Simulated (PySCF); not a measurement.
## C2H6Cl2Mg2

Geometry (Å), atoms numbered from 1 in this order:
```xyz
12

Mg   -0.230    1.365    0.423
Cl   -1.300    3.188    0.789
C    -1.536   -0.581   -1.139
Mg   -0.097   -1.434    0.164
Cl    0.539   -3.411    0.701
C     1.731    0.636    0.760
H    -1.047    0.081   -1.860
H    -2.076   -1.336   -1.713
H    -2.290   -0.005   -0.595
H     2.440    1.439    0.967
H     1.761   -0.039    1.620
H     2.106    0.098   -0.117
```

Level of theory: PySCF 2.14.0, GIAO B3LYP/def2-SVP magnetisability, rotational g tensor and spin-rotation constants, non-relativistic, gas phase. Geometry: GFN2-xTB.

The bonding changed while the geometry was optimised; results refer to the coordinates, not to the name.

Task: Give the nuclear spin-rotation constants along the inertial axes (H = +C I·J) beside the isotropic shieldings.

Result: Rotational constants 3.1652, 0.5360, 0.4836 GHz. A star marks the isotopologue with that one atom substituted, in its own axes.
```
atom  isotope  Caa (kHz)  Cbb (kHz)  Ccc (kHz)  mean (kHz)  σ (ppm)
 Cl2     35Cl      0.112      0.074      0.059       0.082    978.9
 Cl5     35Cl      0.106      0.074      0.059       0.080    979.8
  H7       1H     -0.339     -0.059     -0.020      -0.139     33.2
  H8       1H     -0.256     -0.016     -0.056      -0.109     31.4
  H9       1H     -0.231     -0.053     -0.035      -0.106     32.5
 H10       1H     -0.258     -0.018     -0.054      -0.110     31.4
 H11       1H     -0.279     -0.053     -0.028      -0.120     32.4
 H12       1H     -0.296     -0.059     -0.027      -0.127     33.2
 Mg1    25Mg*     -0.163     -0.051     -0.052      -0.088    479.6
  C3     13C*      0.286      0.048      0.042       0.126    202.2
```
For the geometry as given, no vibrational averaging.

Time and hardware: the PySCF run behind this (12 atoms in its input) took 21 s of wall time on one thread of Arm Neoverse V1, with a peak memory of 0.61 GiB. The host was shared, so the time is rough.
